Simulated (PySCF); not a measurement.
Atoms are numbered as in `[F:1][GeH:2]([F:3])[Ge:4]([F:5])([F:6])[F:7]`. Each H is labelled by its parent atom.

Geometry: PBE0-D3(BJ)/def2-SVP; GIAO absolute shieldings from PySCF 2.14.0 with density-fitted response routines, gas phase, non-relativistic, averaged over equivalent atoms.

At PBE0/6-31G* (136 basis functions, 17 s wall time on 1 thread of an Arm Neoverse V1, shared host):
```tsv
atoms	σ (ppm)
F5/F6/F7	308.6
F1/F3	336.9
Ge2	1513.5
Ge4	1595.1
H(Ge2)	25.05
```

Q: Estimate the result of repeating the calculation with BP86/pcSseg-1.

A: 
| atoms | σ at BP86/pcSseg-1 | change |
| --- | --- | --- |
| F5/F6/F7 | 268.7 | -39.9 |
| F1/F3 | 301.8 | -35.1 |
| Ge2 | 1225.3 | -288.2 |
| Ge4 | 1320.3 | -274.8 |
| H(Ge2) | 24.70 | -0.35 |

The largest change is at Ge2 (germanium bonded to 2 F, Ge, H). Cost: 172 basis functions, 27 s wall time on 1 thread of an Arm Neoverse V1, shared host.

Relativistic effects, spin–orbit coupling among them, are left out; they matter for Ge and for the light atoms bonded to it.
